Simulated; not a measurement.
Coulomb parameter of the 6d shell of the seaborgium ion Sg2+ in the model configuration [Rn] 5f14 6d3 7s1, as a second difference U = [E(n + 1) + E(n - 1) - 2 E(n)] / (1)^2 with all orbitals relaxed. "Bare": the charge of the atom changes with n. "Screened": the 7s shell takes up the change at fixed total charge, which measures U(6d,6d) + U(7s,7s) - 2 U(6d,7s). Calculated with a radial shooting solver on a logarithmic mesh with Libxc functionals: scalar-relativistic Kohn-Sham, PBE, spin-unpolarised, spherical densities, finite nucleus; Fermi nuclear charge, rms radius 5.97 fm (estimated from 0.836 A^(1/3) + 0.57 fm).

| case | configuration | E - E(n) (eV) |
|---|---|---|
| start | [Rn] 5f14 6d3 7s1 | 0.000 |
| bare +1 | [Rn] 5f14 6d4 7s1 | -15.409 |
| bare -1 | [Rn] 5f14 6d2 7s1 | 25.234 |
| screened +1 | [Rn] 5f14 6d4 | 1.786 |
| screened -1 | [Rn] 5f14 6d2 7s2 | -1.407 |

U(bare) = 9.825 eV, U(screened by 7s) = 0.379 eV, against the Slater integral F0(6d,6d) = 11.954 eV with frozen orbitals.

Run times: 5 timed runs behind this took 0.38 to 0.41 s of wall time each (median 0.4 s), on one thread (processor not recorded).
